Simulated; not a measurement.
# Isomers of CH10BNSi2

2 of its isomers, all singlets with charge 0: A = `BN([SiH3])[SiH2]C`; B = `BN(C)[SiH2][SiH3]`.

Shapes, held fixed at every level: PBE0-D4/def2-TZVP. Flexible molecules stand in one conformer, not always the lowest. Programs: an electronic-structure code.

A:

```xyz
15

B     1.1579    1.4583   -0.0674
N     0.7348    0.1356    0.1596
Si    1.3154   -0.8110    1.5113
Si   -0.4284   -0.5625   -0.9636
C    -2.1055    0.2174   -0.7687
H     0.7284    2.0560   -1.0189
H     1.9347    1.9874    0.6767
H     2.1125   -1.9686    1.0281
H     2.1485    0.0534    2.3795
H     0.1576   -1.3412    2.2798
H     0.0742   -0.3963   -2.3508
H    -0.4923   -2.0171   -0.6462
H    -2.4811    0.0816    0.2482
H    -2.0566    1.2887   -0.9771
H    -2.8219   -0.2324   -1.4610
```

B:

```xyz
15

B    -0.0235    1.4664    0.8176
N    -0.0421    0.0750    0.8878
C    -0.1093   -0.6292    2.1632
Si    0.0134   -0.9418   -0.5449
Si    0.1199    0.3103   -2.5139
H     0.0325    2.0008   -0.2552
H    -0.0635    2.1142    1.8259
H    -0.1415    0.0906    2.9815
H    -1.0029   -1.2588    2.2175
H     0.7633   -1.2753    2.3014
H    -1.1913   -1.8222   -0.5438
H     1.1925   -1.8493   -0.4321
H     1.3470    1.1468   -2.5556
H    -1.0786    1.1743   -2.6694
H     0.1624   -0.6525   -3.6505
```

Electronic energies in kJ/mol, without zero-point or thermal terms.

| level | kind | B − A |
| --- | --- | --- |
| HF/def2-SVP | Hartree–Fock | +119.2 |
| PBE-D4/def2-TZVPP | GGA | +97.8 |
| wB97M-V/def2-TZVPP | range-separated hybrid | +124.7 |
| MP2/def2-TZVPP | perturbation theory | +130.7 |
| CCSD(T)/def2-SVP | coupled cluster or CI | +101.2 |
| CCSD(T)/def2-TZVPP | coupled cluster or CI | +119.2 |
| CCSD/def2-TZVPP | coupled cluster or CI | +121.5 |
| CCSD(T)/CBS estimate | coupled cluster or CI | +122.0 |

The highest level, CCSD(T)/CBS estimate, puts A lowest of these. All levels agree on that. The B − A difference spans +97.8 to +130.7 kJ/mol over the levels. The CBS estimate extrapolates MP2 from def2-TZVPP and def2-QZVPP and adds CCSD(T) − MP2 in the triple-zeta set, cores frozen.

Timing: 10 of the runs behind this (inputs of 15 atoms) took 3.4 s to 18 min of wall time each (median 11 s), on 2 to 4 threads of AMD EPYC 7R13 or Arm Neoverse V1, plus one NVIDIA H100 GPU for 4 of the runs. Among them: PBE-D4/def2-TZVPP single point (2 runs), 3.4 to 3.7 s each on 2 to 4 threads, plus one NVIDIA H100 GPU for one of the runs; CCSD(T)/def2-TZVPP single point (2 runs), 5.5 s to 18 min each on 2 to 4 threads, plus one NVIDIA H100 GPU for one of the runs. This isn't a like-for-like benchmark. The hosts and some GPUs were shared with other jobs. The program was a development build.
